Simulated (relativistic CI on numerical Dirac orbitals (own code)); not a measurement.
# Forbidden lines of Bk70+

Computed by Dirac-Coulomb-Breit CI, KLI orbitals optimised for each configuration, model QED, unscaled Slater integrals (own radial code, finite nucleus).

Configurations in the expansion (outside the closed core [Ne]): 3s²3p⁶3d⁹, 3s²3p⁵3d¹⁰, 3s3p⁶3d¹⁰, 3s²3p⁶3d⁸4s, 3s²3p⁶3d⁸4p, 3s²3p⁴3d¹⁰4s, 3s²3p⁶3d⁸4d, 3s²3p⁵3d⁹4s, 3s²3p⁶3d⁸4f, 3s²3p⁴3d¹⁰4p, 3s²3p⁴3d¹⁰4d, 3s²3p⁵3d⁹4p, 3s²3p⁶3d⁷4s², 3s3p⁵3d¹⁰4s, 3s²3p⁶3d⁷4s4p, 3s²3p⁵3d⁹4d. Levels of other configurations are missing.

| λ vac (Å) | Lower | Upper | Type | A (s⁻¹) | E lower (eV) | E upper (eV) |
| --- | --- | --- | --- | --- | --- | --- |
| 2.7722 | 3s²3p⁶3d⁹ ²D5/2 [1] | 3s²3p⁵3d⁹4p ²F7/2 [198] | E2 | 1.85e+11 | 0.00 | 4472.36 |
| 2.7782 | 3s²3p⁶3d⁹ ²D5/2 [1] | 3s²3p⁵3d⁹4p ⁴F9/2 [193] | E2 | 1.69e+11 | 0.00 | 4462.71 |
| 2.9611 | 3s²3p⁶3d⁹ ²D3/2 [2] | 3s²3p⁶3d⁸4d ²D3/2 [182] | E2 | 2.28e+11 | 243.45 | 4430.55 |
| 3.0494 | 3s²3p⁶3d⁹ ²D5/2 [1] | 3s²3p⁵3d⁹4p ²P1/2 [97] | E2 | 2.46e+11 | 0.00 | 4065.79 |
| 3.0612 | 3s²3p⁶3d⁹ ²D5/2 [1] | 3s²3p⁵3d⁹4p ²F7/2 [96] | E2 | 1.98e+11 | 0.00 | 4050.23 |
| 3.0663 | 3s²3p⁶3d⁹ ²D3/2 [2] | 3s²3p⁵3d⁹4p ²G7/2 [172] | E2 | 2.31e+11 | 243.45 | 4286.88 |
| 3.0733 | 3s²3p⁶3d⁹ ²D5/2 [1] | 3s²3p⁶3d⁸4d ²D5/2 [93] | E2 | 7.94e+10 | 0.00 | 4034.28 |
| 3.0756 | 3s²3p⁶3d⁹ ²D3/2 [2] | 3s²3p⁵3d⁹4p ⁴F5/2 [168] | E2 | 1.87e+11 | 243.45 | 4274.64 |
| 3.0786 | 3s²3p⁶3d⁹ ²D5/2 [1] | 3s²3p⁵3d⁹4p ²F5/2 [92] | E2 | 1.69e+11 | 0.00 | 4027.27 |
| 3.0798 | 3s²3p⁶3d⁹ ²D5/2 [1] | 3s²3p⁵3d⁹4p ²P3/2 [91] | E2 | 1.60e+11 | 0.00 | 4025.73 |
| 3.0871 | 3s²3p⁶3d⁹ ²D3/2 [2] | 3s²3p⁶3d⁸4d ²F7/2 [159] | E2 | 1.10e+11 | 243.45 | 4259.70 |
| 3.0891 | 3s²3p⁶3d⁹ ²D5/2 [1] | 3s²3p⁶3d⁸4d ²P3/2 [90] | E2 | 2.48e+11 | 0.00 | 4013.66 |
| 3.0896 | 3s²3p⁶3d⁹ ²D3/2 [2] | 3s²3p⁶3d⁸4d ²F5/2 [155] | E2 | 1.91e+11 | 243.45 | 4256.45 |
| 3.0906 | 3s²3p⁶3d⁹ ²D5/2 [1] | 3s²3p⁵3d⁹4p ²G9/2 [88] | E2 | 2.59e+11 | 0.00 | 4011.65 |
| 3.0950 | 3s²3p⁶3d⁹ ²D5/2 [1] | 3s²3p⁶3d⁸4d ²F7/2 [85] | E2 | 1.12e+11 | 0.00 | 4005.91 |
| 3.0974 | 3s²3p⁶3d⁹ ²D3/2 [2] | 3s²3p⁶3d⁸4d ⁴D7/2 [148] | E2 | 5.57e+10 | 243.45 | 4246.34 |
| 3.0984 | 3s²3p⁶3d⁹ ²D5/2 [1] | 3s²3p⁶3d⁸4d ²D5/2 [84] | E2 | 1.08e+11 | 0.00 | 4001.56 |
| 3.1012 | 3s²3p⁶3d⁹ ²D5/2 [1] | 3s²3p⁶3d⁸4d ⁴F9/2 [83] | E2 | 1.66e+11 | 0.00 | 3997.88 |
| 3.7091 | 3s²3p⁶3d⁹ ²D5/2 [1] | 3s²3p⁶3d⁸4s ²G9/2 [20] | E2 | 4.15e+10 | 0.00 | 3342.75 |
| 4.0195 | 3s²3p⁶3d⁹ ²D5/2 [1] | 3s²3p⁶3d⁸4s ²F7/2 [7] | E2 | 8.83e+10 | 0.00 | 3084.54 |

Terms are leading LS components. Brackets give the number of a level in order of energy, since labels repeat. The list gives strong lines, with weight on those to low levels, among the lowest 200 of 694 levels, so that lines to higher ones, which can be the strongest, are missing. Levels whose partners in the same complex of configurations lie outside the list can be far off, and so can their lines. Rates are taken at the computed energies, electric ones in the length gauge.

At this charge energies of transitions that change n are usually good to better than 1 %, and those within a shell (Δn = 0) to a few per cent.

LS names give the leading component of a level, which can be under half, so a name can repeat, a term be missing and a line seem to break the LS rules.

The run behind this took 0.52 s of wall time on one thread (processor not recorded).
